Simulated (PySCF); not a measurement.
fluoronium with 1 HF (F2H3), SMILES F.[FH2+] (of its parts, which are bonded in the computed structure), charge +1, multiplicity 1. Atoms are numbered in the order given.

```xyz
5

F      0.1098    -1.1471     0.0000
H     -0.6766    -1.6747     0.0000
H      0.0000     0.0000     0.0000
F     -0.1098     1.1471     0.0000
H      0.6766     1.6747     0.0000
```
Charge +1, spin multiplicity 1.

Geometry optimised at ωB97X-D3(BJ)/def2-TZVP.

Computed with PBE/pcSseg-2 run with PySCF.

GIAO shieldings, no solvent; atoms alike by connectivity are averaged. δ = σ(ref) − σ: ¹⁹F against CFCl3 (σ = 132.0 ppm); ¹H against TMS (σ = 31.47 ppm), references at their B3LYP-D3(BJ)/def2-TZVP geometries, non-relativistic.

```json
[
 {"nucleus": "¹⁹F", "atoms": "F1, F4", "count": "2", "δ (ppm)": "-230.8"},
 {"nucleus": "¹H", "atoms": "H3", "count": "1", "δ (ppm)": "18.93"},
 {"nucleus": "¹H", "atoms": "H2, H5", "count": "2", "δ (ppm)": "8.22"}
]
```
